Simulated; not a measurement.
Values are calculated unless marked as measured or tabulated.
Effect of the nuclear size on neutral tennessine, [Rn] 5f14 6d10 7s2 7p5. Code: a radial shooting solver on a logarithmic mesh with Libxc functionals. Model: Dirac Kohn-Sham, LDA (Slater exchange, Perdew-Wang correlation), spin-unpolarised, spherical densities, finite nucleus; open shells are shared between the two j in proportion to 2j + 1; Fermi nuclear charge, rms radius 6.13 fm. The rms radius is varied about that value; shifts are against it.

rms radius (fm)  total energy shift (eV)  density at nucleus (e/bohr^3)  1s1/2 shift (meV)  2s1/2 shift (meV)  6s1/2 shift (meV)  6p1/2 shift (meV)  7s1/2 shift (meV)  7p1/2 shift (meV)  7p3/2 shift (meV)
5.3505                             -1080                      6.367e+07            -374000             -85000               -483              -88.1              -79.4              -9.18               3.22
5.5283                              -835                      6.153e+07            -288000             -65500               -372              -68.0              -61.2              -7.09               2.48
6.1289                                 0                      5.524e+07              0.000              0.000              0.000              0.000              0.000              0.000              0.000
6.5089                               527                      5.186e+07             182000              41200                234               43.1               38.5               4.49              -1.57
7.5079                              1900                      4.464e+07             658000             149000                846                157                139               16.3              -5.70

Slopes of the eigenvalues against <r^2> in GHz/fm^2, as finite differences over the two radii next to the reference (eigenvalue slopes, not the field-shift constants of lines): 1s1/2 9630000, 2s1/2 2190000, 6s1/2 12400, 6p1/2 2270, 7s1/2 2040, 7p1/2 237, 7p3/2 -83.0.

Timing: 5 timed runs behind this took 0.17 to 0.2 s of wall time each (median 0.17 s), on one thread (processor not recorded).
